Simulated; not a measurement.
The mean radii <r> (bohr) of the occupied orbitals of an atom or ion are listed with their occupations. Method: scalar-relativistic Kohn-Sham, PBEsol, spin-polarised, spherical densities, finite nucleus; Fermi nuclear charge, rms radius of each element as measured or else 0.836 A^(1/3) + 0.57 fm; computed with a radial shooting solver on a logarithmic mesh with Libxc functionals.

orbital  occ.      <r>
1s down     1  0.01200
1s up       1  0.01200
2s up       1  0.05033
2s down     1  0.05033
2p up       3  0.04812
2p down     3  0.04812
3s up       1   0.1302
3s down     1   0.1302
3p up       3   0.1364
3p down     3   0.1364
3d up       5   0.1247
3d down     5   0.1247
4s up       1   0.2795
4s down     1   0.2795
4p up       3   0.3048
4p down     3   0.3048
4d up       5   0.3150
4d down     5   0.3149
4f up       7   0.3047
4f down     7   0.3047
5s up       1   0.5669
5s down     1   0.5665
5p up       3   0.6434
5p down     3   0.6430
5d up       5   0.7435
5d down     5   0.7431
6s up       1    1.251
6s down     1    1.255
6p up       3    1.605
6p down     3    1.616
5f up       7    1.117
5f down     5    1.133
7s up       1    3.818
7s down     1    3.855

Name the element and its charge. Open shells, if any, are filled with parallel spins first.

Answer. Z = 100, fermium, charge 0: Fm in [Rn] 5f12 7s2. The 1s radius gives Z: for a bare nucleus <r> = (2 gamma + 1)/(2Z) with gamma = sqrt(1 - (Z/c)^2), 0.01184 bohr for Z = 100, and screening makes it slightly larger (0.01200 here). The occupations add up to 100, and the charge is Z minus that.

Timing: the calculation behind this took 0.48 s on one thread of Arm Neoverse N1. The host was shared with other jobs.
